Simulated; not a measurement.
`[BH2][SnH2][C]#C` + `C[SiH2]N` → `C#[C][SnH3]` + `BN[SiH2]C` at 500 K and 1 bar (redistribution).

Isolated molecules relaxed with PBE0-D4/def2-TZVP; ΔE leaves out vibrations. CBS: MP2 limit from def2 TZ/QZ plus the TZ coupled-cluster correction, frozen cores. This one scheme is used for every species. def2 core potentials past Kr. For Sn outer-core shells are correlated without core-valence functions, which leaves a few kJ/mol of doubt a bond. Each species was taken in one conformer, which may not be the lowest.

| species | CCSD(T)/CBS energy (Eh) | H − E (kJ/mol) | S (J/(mol·K)) |
| --- | --- | --- | --- |
| `[BH2][SnH2][C]#C` | -317.81248 | 181.8 | 415.3 |
| `C[SiH2]N` | -386.08232 | 247.9 | 360.4 |
| `C#[C][SnH3]` | -292.44374 | 136.6 | 342.8 |
| `BN[SiH2]C` | -411.50828 | 288.8 | 398.4 |

H − E and S are ideal-gas, rigid-rotor, harmonic terms from PBE0-D4/def2-TZVP, for one conformer and one mirror image of each species. 1 Eh = 2625.50 kJ/mol, R = 8.31446 J/(mol·K).

Question: By hand: ΔE, ΔH, ΔS and ΔG.

Answer: ΔE = (-292.44374) + (-411.50828) − (-317.81248) − (-386.08232) = -0.05722 Eh = -150.2 kJ/mol. Δ(H − E) = 136.6 + 288.8 − 181.8 − 247.9 = -4.3, so ΔH = -154.5 kJ/mol. ΔS = 342.8 + 398.4 − 415.3 − 360.4 = -34.5 J/(mol·K). ΔG = -154.5 − 500 × (-34.5)/1000 = -137.2 kJ/mol.

Question: By hand: the equilibrium constant, and the temperature at which ΔG would vanish if ΔH and ΔS stayed fixed.

Answer: log₁₀ K = −ΔG/(RT ln 10) = 14.3. ΔG = 0 at ΔH/ΔS = 4478 K, far beyond where these terms or the molecules hold.

ΔH outweighs TΔS. A doubt of 5 kJ/mol in ΔE shifts log₁₀ K by 0.5 here. Other conformers and mirror images would add mixing entropy, several J/(mol·K) or more a flexible species. Modes under 60 cm⁻¹, often nearly free rotors, make the harmonic entropy too high. These are equilibria of isolated gas molecules and say nothing of rates. Largest T1 diagnostic: 0.014 (customary marks: 0.02 for closed shells, 0.045 for open ones).

Wall-clock times of runs on species here (7 to 12 atoms): PBE0-D4/def2-TZVP relaxation (4 runs), 8.5 to 37 s each; PBE0-D4/def2-TZVP vibrational analysis (4 runs), 55 s to 3.8 min each. They ran on 2 threads of Arm Neoverse V2 (where recorded). Some hosts were shared, and the program was a development build.
